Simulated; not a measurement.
# Si29H27(Cl)9 nanodot, groups spread as far apart as possible (charge 0, multiplicity 1)

The numbers are results of PBE0-D3(BJ)/def2-SVP // PBE-D3(BJ)/def2-SVP, not measurements.

```
Item                  Result
-------------  -------------
HOMO                -7.35 eV
dipole moment      0.551 e·Å
LUMO                -2.71 eV
HOMO–LUMO gap        4.64 eV
total energy   -341385.71 eV
```

```xyz
65

Si    -0.0021     0.0006     0.0035
Si    -1.3522    -1.3654     1.3679
Si    -1.3526     1.3716    -1.3572
Si     1.3728    -1.3367    -1.3560
Si     1.3517     1.3478     1.3718
Si    -2.7010    -2.7209    -0.0085
Si    -2.7194    -0.0001    -2.6988
Si    -2.6939     0.0223     2.7187
Si    -2.6879     2.7393     0.0202
Si    -0.0009    -2.6918    -2.7047
Si     0.0359    -2.7124     2.7140
Si     0.0381     2.6979    -2.7208
Si     0.0156     2.7379     2.7259
Si     2.7294    -2.6817     0.0204
Si     2.7501    -0.0125    -2.7306
Si     2.7272     0.0099     2.7392
Si     2.7126     2.6759    -0.0148
Si    -4.0838    -1.4615    -1.4468
Si    -4.0625     1.4825     1.4688
Si    -1.4408    -4.0891    -1.4639
Si    -1.4622    -1.4447    -4.0749
Si    -1.4462     1.4790     4.0903
Si    -1.4383     4.1119     1.4725
Si     1.4930    -4.0828     1.4595
Si     1.4775    -1.4624     4.0979
Si     1.4960     1.4520    -4.0931
Si     1.4859     4.0752    -1.4649
Si     4.0998    -1.4452     1.4869
Si     4.1090     1.4494    -1.4668
H      0.9193     3.5853     3.5880
H      3.6049    -0.9209    -3.5782
H      3.5770     0.9135     3.5989
H     -4.7110    -2.4273    -2.4219
H     -5.1727    -0.7418    -0.7061
H     -5.1601     0.7649     0.7382
H     -4.6822     2.4504     2.4464
H     -2.4096    -4.7151    -2.4365
H     -0.7090    -5.1781    -0.7355
H     -2.4258    -2.4205    -4.7045
H     -0.7343    -0.7105    -5.1628
H     -2.4339     2.4365     4.7116
H     -0.7322     0.7482     5.1910
H     -2.4224     4.7334     2.4332
H     -0.7219     5.2103     0.7412
H      0.7712    -5.1790     0.7314
H      2.4658    -4.7012     2.4327
H      0.7326    -0.7617     5.1976
H      2.4424    -2.4433     4.7184
H      0.7654     0.7461    -5.1989
H      2.4555     2.4426    -4.7065
H      0.7598     5.1689    -0.7372
H      2.4640     4.6956    -2.4315
H      4.7154    -2.4368     2.4439
H      5.2040    -0.7314     0.7618
H      5.2108     0.7424    -0.7314
H      4.7266     2.4439    -2.4195
Cl    -3.9130    -3.9510     1.1911
Cl     3.8887     3.8541     1.2855
Cl    -3.9090     3.9439    -1.1963
Cl     3.9578    -3.8371    -1.2432
Cl    -3.9454     1.2036    -3.9107
Cl    -3.9176    -1.1906     3.9249
Cl     1.2438    -3.8511    -3.9479
Cl    -1.1777    -3.9412     3.9141
Cl    -1.1770     3.9107    -3.9357
```
